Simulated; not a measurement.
Program: an electronic-structure code.

Input file:

```yaml
crystal:
  periodic: [false, false, false]
  atoms:
    - { symbol: W, position_ang: [0.0, 0.0, 0.0] }
    - { symbol: H, position_ang: [0.0, 0.0, 1.809713] }
    - { symbol: H, position_ang: [1.809713, 0.0, 0.0] }
    - { symbol: H, position_ang: [0.0, 1.809713, 0.0] }
    - { symbol: H, position_ang: [-1.809713, 0.0, 0.0] }
    - { symbol: H, position_ang: [0.0, -1.809713, 0.0] }
    - { symbol: H, position_ang: [0.0, 0.0, -1.809713] }
basis:
  gaussian: { orbitals: def2-SVP }
hamiltonian:
  xc: pbe0
  dispersion: d4
md:
  timestep: 0.5
  n_steps: 25
  ensemble: nvt_nose_hoover
  temperature: 700.0
  initial_velocities: maxwell_boltzmann
  seed: 406086
  masses: [{ species: W, mass: 0.0 }]
```

Launched with:

```bash
$ dft run input.yaml --threads 1 --pin off --max-ram 2048MiB --backend cpu --events-out ev --progress --plain --runs-dir out
```

Task: What happens when this is run?

Result: The program refused the input.

```
Error: invalid value for `md.masses[].mass`: must be finite and > 0; got 0 u
```

The PBE0-D4/def2-SVP dynamics run behind this (7 atoms in its input) lasted 0.03 s of wall time on one thread of Arm Neoverse V1. The host was shared, and the program was a development build.
